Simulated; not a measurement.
Geometry (Å), basis cc-pVQZ:
```xyz
5

C     -2.01841    -0.14916     0.27297
C     -0.77198     0.03139     0.05420
C      0.55209     0.04112    -0.07485
C      1.76746     0.06286    -0.20057
H      2.82509     0.08268    -0.31049
```

Output of a run of the program:

```
Functional definition: HF
integrals: 0.23 GiB planned
318 factors; integrals over basis functions are off by at most 2.4e0 eV
mean field: 0.57 GiB planned
mean field evaluation 1: about -4130.6584 eV, gradient 1.7e1 eV
mean field evaluation 2: about -4132.5135 eV, gradient 6.6e0 eV
mean field evaluation 4: about -4132.9595 eV, gradient 1.6e0 eV
mean field evaluation 8: about -4133.0556 eV, gradient 4.3e-1 eV
mean field evaluation 16: about -4133.1621 eV, gradient 2.1e-5 eV
mean field evaluation 32: about -4132.9802 eV, gradient 4.3e-1 eV
mean field evaluation 64: about -4133.1510 eV, gradient 4.9e-2 eV
mean field evaluation 96: about -4132.9517 eV, gradient 6.8e-1 eV
mean field evaluation 128: about -4132.9442 eV, gradient 1.3e0 eV
mean field evaluation 160: about -4133.1580 eV, gradient 2.7e-1 eV
mean field -4133.29253517 eV, -151.8956990213 hartree, gradient 2.9e-6 eV, S^2 2.000225; 18 other end points of the search recorded, 0 dependent functions left out
4 core orbitals not correlated
583 factors; their error is unknown
reference -4133.29253517 eV, -151.8956990213 hartree; 9, 8 occupied and 237, 238 virtual orbitals, 583 factors
second order -13.76330692 eV of doubles, -0.00000000 eV of singles
Total energy: -4147.05584209 eV, -152.4014912215 hartree
```

Problem. Write an input that produces this run.

Solution. This is not unique; one that fits is 
Input:
```yaml
crystal:
  periodic: [false, false, false]
  atoms:
    - {symbol: C, position_ang: [-2.01841049, -0.14915554, 0.27296694]}
    - {symbol: C, position_ang: [-0.77198483, 0.03139212, 0.05420311]}
    - {symbol: C, position_ang: [0.55209102, 0.04112125, -0.07484739]}
    - {symbol: C, position_ang: [1.76745567, 0.06286254, -0.20057397]}
    - {symbol: H, position_ang: [2.82509178, 0.08267773, -0.31049218]}
basis:
  gaussian:
    orbitals: cc-pVQZ
    fitting: {mean_field: def2-universal-jkfit, correlation: cc-pVQZ-RIFIT.json}
magnetization: {spin_polarized: true, initial_magnetization: 1}
correlation: {method: mp2, electrons: outside_noble_gas}
```
A basis named .json is the Basis Set Exchange file of that set.

The determinant is spin-contaminated: <S^2> is 2.00 against 0.75 for a pure state.
